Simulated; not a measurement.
Reactions of C2H4BClO, SMILES `O=CCBCl`.

Isolated molecules relaxed with PBE0-D4/def2-TZVP; ΔE leaves out vibrations. CBS: MP2 limit from def2 TZ/QZ plus the TZ coupled-cluster correction, frozen cores. This one scheme is used for every species, atoms too. Functionals use def2-TZVPP. No spin–orbit coupling; open shells (•) take unrestricted orbitals. Spin–orbit coupling would lower the free atoms: a little for B, C, Cl, O. Elements past krypton have def2 core potentials. Bonds to In are less sure, by a few kJ/mol each and by 10 to 20 or more in all where they break to atoms, as the def2 sets lack core-valence functions. Each species was taken in one conformer, which may not be the lowest.

| reaction | PBE-D4 (eV) |
| --- | --- |
| `O=CCBCl` + H₂ → `CBCl` + `C=O` | -0.23 |
| `O=CCBCl` → B• + 2 C• + Cl• + 4 H• + O• | 38.75 |
| `O=CCBCl` → `O=CBCl` + `[CH2]` (triplet) | 5.15 |
| `O=CCBCl` + H₂O → `OCBCl` + `C=O` | 0.93 |
| `O=CCBCl` + H₂O → `O=CO` + `CBCl` | -0.60 |
| `O=CCBCl` + H₂ → `BCC=O` + HCl | 0.89 |
| `O=CCBCl` + `O[SiH2][SiH3]` → `[SiH3][SiH2]OBCl` + `CC=O` | -1.33 |
| `O=CCBCl` + `[InH3]` → `O=[CH][InH2]` + `CBCl` | 0.12 |
| `O=CCBCl` → `OB1CC1Cl` | 0.47 |
| `O=CCBCl` + `FC(F)F` → `O=CCC(F)(F)F` + `BCl` | 0.49 |

**Question.** Give the CCSD(T)/CBS values in the same order. (Best estimate.)

**Answer.** The program gave: -0.32, 37.38, 5.06, 0.98, -0.45, 0.82, -1.40, 0.13, 0.53, 0.40 eV.

Largest T1 diagnostic: 0.017, for `O=[CH][InH2]`.

Wall times of runs on species here (2 to 11 atoms): PBE-D4/def2-TZVPP single point (20 runs), 0.1 to 3.7 s each; PBE0-D4/def2-TZVP vibrational analysis (19 runs), 0.15 s to 3.3 min each. They ran on 2 to 4 threads of various AMD EPYC, Arm Neoverse and Intel Xeon processors (where recorded). Some hosts were shared, so the times are rough. The program was a development build.
